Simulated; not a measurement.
Results of a calculation; reference values are marked as such.
All-electron atom: No+ in [Rn] 5f12.5 6d1.5 7s1 (fractional occupations, a model configuration).

Level of theory: scalar-relativistic Kohn-Sham, PBE, spin-unpolarised, spherical densities, point nucleus (a radial shooting solver on a logarithmic mesh with Libxc functionals).

Energy parts (hartree):
| part | energy |
|---|---|
| total | -36591.7120 |
| kinetic | 45546.3612 |
| electron-nucleus | -94920.8731 |
| Hartree | 13354.3180 |
| exchange-correlation | -571.5181 |

Orbitals (lengths in bohr, moments of r in powers of bohr; <r^-3> diverges for s and p1/2):
\begin{tabular}{lrrr}
orbital & occ. & eigenvalue (hartree) & <r^-3> \\ \hline
1s & 2 & -5530.449 & - \\
2s & 2 & -1077.898 & - \\
2p & 6 & -855.1363 & 74850 \\
3s & 2 & -281.0789 & - \\
3p & 6 & -220.7529 & 18930 \\
3d & 10 & -177.2597 & 1885 \\
4s & 2 & -76.06056 & - \\
4p & 6 & -56.48288 & 5253 \\
4d & 10 & -39.90517 & 486.2 \\
4f & 14 & -23.35884 & 112.7 \\
5s & 2 & -18.02128 & - \\
5p & 6 & -11.71217 & 1381 \\
5d & 10 & -5.97288 & 108.2 \\
6s & 2 & -2.85302 & - \\
6p & 6 & -1.38255 & 211.3 \\
5f & 12.5 & -0.74787 & 14.06 \\
7s & 1 & -0.41187 & - \\
6d & 1.5 & -0.29724 & 5.987 \\
\end{tabular}

The highest occupied level is 6d at -8.088 eV. Summed over all electrons, <r^2> = 70.45 bohr^2, which gives a Langevin (diamagnetic) susceptibility term of -55.8 x 10^-6 cm^3/mol.

Run time: the run behind this took 0.23 s of wall time on one thread (processor not recorded).
